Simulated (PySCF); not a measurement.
Highest harmonic wavenumber (cm⁻¹) of eight silicon and germanium compounds: PBE-D3(BJ) beside PBE0-D3(BJ), computed with PySCF for isolated molecules in the bases named; differences from unrounded values. The eight are the first of their class met in an unordered collection, after screening for sound electronic states; none was chosen by its value. Each level has its own optimised geometry.

```csv
molecule,basis,PBE0-D3(BJ),PBE-D3(BJ),difference
"CH11NSi3, SMILES C[SiH2]N[SiH2][SiH3]",def2-SVP,3619,3497,-121
"[(E)-2-silylethenyl]silane (C₂H₈Si₂), SMILES [SiH3]/C=C/[SiH3]",def2-SVP,3135,3042,-93
"C₃H₁₂N₂Si, SMILES CC(C)[SiH](N)N",def2-SVP,3729,3596,-132
"H4OSSeSi, SMILES [SiH3]O[Se]S",def2-SVP,2661,2537,-124
"CH₇ClOSi₃, SMILES Cl[Si@@H]1OC[SiH2][SiH2]1",def2-SVP,3126,3030,-96
"FH7OSi3, SMILES O[SiH2][Si@H](F)[SiH3]",def2-SVP,3923,3752,-171
"F₂H₅NSi₂, SMILES N[SiH2][SiH](F)F",def2-SVP,3696,3557,-139
"CH10OSi4, SMILES [SiH3][Si@@H]1[SiH2]CO[SiH2]1",def2-SVP,3112,3015,-97
```

PBE-D3(BJ) lies below PBE0-D3(BJ) in 8 and above it in 0 of the eight; the mean signed difference is -122 and the largest -171 cm⁻¹.
